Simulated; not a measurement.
`C[O][GaH][OH]` + `O[SiH2]B(F)F` → `O[SiH2][GaH][OH]` + `COB(F)F`  (redistribution)

Gas-phase electronic energies from the program, PBE0-D4/def2-TZVP geometries. CCSD(T)/CBS adds triple-zeta CCSD(T) − MP2 to the extrapolated MP2 energy (def2 sets, frozen cores). Functionals use def2-TZVPP. For Ga outer-core shells are correlated without core-valence functions, which leaves a few kJ/mol of doubt a bond. Scalar relativity is left out up to krypton. Each species was taken in one conformer, which may not be the lowest.

```
           species  RPA@PBE/def2-TZVPP energy (Eh)
   `C[O][GaH][OH]`                     -2115.19652
    `O[SiH2]B(F)F`                      -590.83758
`O[SiH2][GaH][OH]`                     -2366.23323
         `COB(F)F`                      -339.84005
```

**Question.** Work out ΔE.

**Answer.** ΔE = (-2366.23323) + (-339.84005) − (-2115.19652) − (-590.83758) = -0.03918 Eh = -102.9 kJ/mol. CCSD(T)/CBS gives -111.2 kJ/mol.

Largest T1 diagnostic among the species: 0.015.

In def2-TZVPP, CCSD(T) changes the Hartree–Fock value by +5.2 kJ/mol (the triples alone add +1.3 kJ/mol) and MP2 changes it by +7.2 kJ/mol. From PBE to PBE0 (25 % exact exchange), in def2-TZVPP and without D4, ΔE moves by −4.7 kJ/mol.

Wall times of runs on species here (8 to 9 atoms): PBE0-D4/def2-TZVPP single point (4 runs), 2.8 to 4.2 s each on 2 threads; PBE0-D4/def2-TZVP vibrational analysis (4 runs), 47 s to 2.4 min each on 2 threads, plus one NVIDIA H100 GPU for 2 of the runs. They ran on AMD EPYC 7R13 or Arm Neoverse V1 (where recorded). Some hosts and some GPUs were shared, and the program was a development build.
